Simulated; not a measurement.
One change: `C[O][Ga]([NH2])[F]` becomes `C[O][Ga]([NH2])[NH2]`.

PBE0-D4/def2-TZVP geometries, multiplicity 1. Each molecule was computed in one conformer, which needn't be the lowest.

Scalar relativity is left out up to krypton.

```json
{"property": "HOMO–LUMO gap (PBE/def2-TZVPP) / eV", "`C[O][Ga]([NH2])[F]`": "4.61"}
{"property": "HOMO energy (ωB97M-V/def2-TZVPP) / eV", "`C[O][Ga]([NH2])[F]`": "-10.12"}
{"property": "LUMO energy (PBE0/def2-TZVPP) / eV", "`C[O][Ga]([NH2])[F]`": "-0.66"}
{"property": "LUMO energy (PBE/def2-TZVPP) / eV", "`C[O][Ga]([NH2])[F]`": "-1.62"}
{"property": "HOMO energy (B3LYP/def2-TZVPP) / eV", "`C[O][Ga]([NH2])[F]`": "-7.49"}
{"property": "HOMO–LUMO gap (B3LYP/def2-TZVPP) / eV", "`C[O][Ga]([NH2])[F]`": "6.45"}
```

Q: Give the same properties after the change, and the shifts. (Estimate.)

A: The calculation gave: 
```csv
property,`C[O][Ga]([NH2])[NH2]`,shift
HOMO–LUMO gap (PBE/def2-TZVPP) / eV,4.71,0.10
HOMO energy (ωB97M-V/def2-TZVPP) / eV,-9.47,0.65
LUMO energy (PBE0/def2-TZVPP) / eV,-0.04,0.62
LUMO energy (PBE/def2-TZVPP) / eV,-0.93,0.69
HOMO energy (B3LYP/def2-TZVPP) / eV,-6.83,0.66
HOMO–LUMO gap (B3LYP/def2-TZVPP) / eV,6.44,-0.01
```

B3LYP here is the variant with VWN-RPA as its local correlation; programs differ in this.

Positive LUMOs are unbound, so they and the gaps depend on the basis.

Wall-clock times of runs on species here (10 to 12 atoms): PBE0-D4/def2-TZVPP single point (2 runs), 4 to 12 s each on 2 to 4 threads; PBE0-D4/def2-TZVP vibrational analysis, 8.5 min on 4 threads. They ran on AMD EPYC 7R13 or Intel Xeon at 2.5 GHz. The hosts were shared, so the times are rough. The program was a development build.
